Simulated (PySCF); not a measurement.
2,2,4,4,5,5-hexamethyl-1,3,2,4,5-diselenatrisilolane, C6H18Se2Si3.
Atom-mapped SMILES: `[CH3:1][Si:2]1([CH3:3])[Se:4][Si:5]([CH3:6])([CH3:7])[Si:8]([CH3:9])([CH3:10])[Se:11]1` (hydrogens: H12, H13, H14 on C1; H15, H16, H17 on C3; H18, H19, H20 on C6; H21, H22, H23 on C7; H24, H25, H26 on C9; H27, H28, H29 on C10)

Method: PySCF 2.14.0, density-fitted response routines, TDDFT B3LYP/def2-SVPD, vertical, gas phase, core orbitals frozen in the response. The structure is a single PBE0-D3(BJ)/def2-SVP conformer in the gas phase; no vibrational or solvent corrections. The B3LYP/def2-SVPD calculation is non-relativistic and has no spin–orbit coupling, an omission that weighs most on selenium.

Task: Predict the UV-vis stick spectrum at this level.

Result: 

```
state  E (eV)  E (kJ/mol)  λ (nm)       f   main configurations (H = HOMO, L = LUMO)
   S1    4.64         448   267.2  0.0078                                  H→L (96%)
   S2    4.85         468   255.9  0.0005                                H-1→L (95%)
   S3    5.30         512   233.7   0.013                                H→L+1 (89%)
   S4    5.42         523   228.7   0.034                 H→L+2 (76%), H-1→L+1 (19%)
   S5    5.60         540   221.5   0.050  H-1→L+1 (70%), H→L+2 (17%), H-1→L+3 (10%)
   S6    5.61         541   221.0  0.0038                 H→L+3 (75%), H-1→L+2 (16%)
   S7    5.72         552   216.6  0.0043                 H-1→L+2 (74%), H→L+3 (15%)
   S8    5.89         568   210.6   0.020                H-1→L+3 (84%), H-1→L+1 (9%)
   S9    5.90         569   210.1   0.050                                H-2→L (89%)
  S10    6.02         581   205.8  0.0064      H→L+4 (42%), H→L+5 (30%), H-3→L (19%)
```

Triplets (Tamm–Dancoff): T1 4.40 eV, H→L (93%); T2 4.68 eV, H-1→L (91%); T3 5.03 eV, H→L+1 (60%), H→L+3 (18%), H-1→L+2 (8%); T4 5.12 eV, H→L+2 (57%), H-1→L+1 (26%).

The lowest singlet comes at 267 nm (448 kJ/mol) in the ultraviolet; it is weak; its leading configuration is HOMO→LUMO (96%). The largest oscillator strength of a single state is 0.050. Löwdin shares by element: HOMO selenium 65%, silicon 16% or more (atoms not listed hold the other 18%); LUMO selenium 35%, silicon 24% or more (atoms not listed hold the other 41%). The listed states span 1.38 eV, and the widest gap between neighbours is 0.46 eV (S2 to S3). Orbital energies (eV): HOMO-3 -7.51, HOMO-2 -7.32, HOMO-1 -6.39, HOMO -6.16, LUMO -0.62, LUMO+1 -0.09, LUMO+2 0.13. Weighted by f, the mean energy of these states is 5.63 eV. Singlets were solved by full linear response, triplets in the Tamm–Dancoff approximation.

Cost: the TDDFT B3LYP/def2-SVPD run behind this (29 atoms in its input) took 5.8 min of wall time on one thread of Arm Neoverse V1, with a peak memory of 2.7 GiB. The host was shared with other jobs.
